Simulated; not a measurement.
Values are calculated unless marked as measured or tabulated.
Task: Cf90+, configuration [He] 2s2 2p4 (the NIST ground configuration). Code: a radial shooting solver on a logarithmic mesh with Libxc functionals. Model: scalar-relativistic Kohn-Sham, BLYP, spin-polarised, spherical densities, finite nucleus; open shells are filled with parallel spins first (spin-orbit coupling, left out, can overturn this in heavy ions); Fermi nuclear charge, rms radius 5.84 fm (estimated from 0.836 A^(1/3) + 0.57 fm). Some entries of the table are withheld. Estimate them.

orbital  occ.  eigenvalue (eV)  <r^2> (bohr^2)
1s up       1        -146460.2             (1)
1s down     1        -146415.1             (2)
2s up       1        -36017.14        0.003096
2s down     1        -35939.20        0.003101
2p up       3              (3)        0.002816
2p down     1              (4)        0.002823

Result: 
(1) 1s up <r^2> (bohr^2): 0.0002172
(2) 1s down <r^2> (bohr^2): 0.0002170
(3) 2p up eigenvalue (eV): -31180.61
(4) 2p down eigenvalue (eV): -31094.00

Timing: the calculation behind this took 0.07 s of wall time on one thread (processor not recorded).
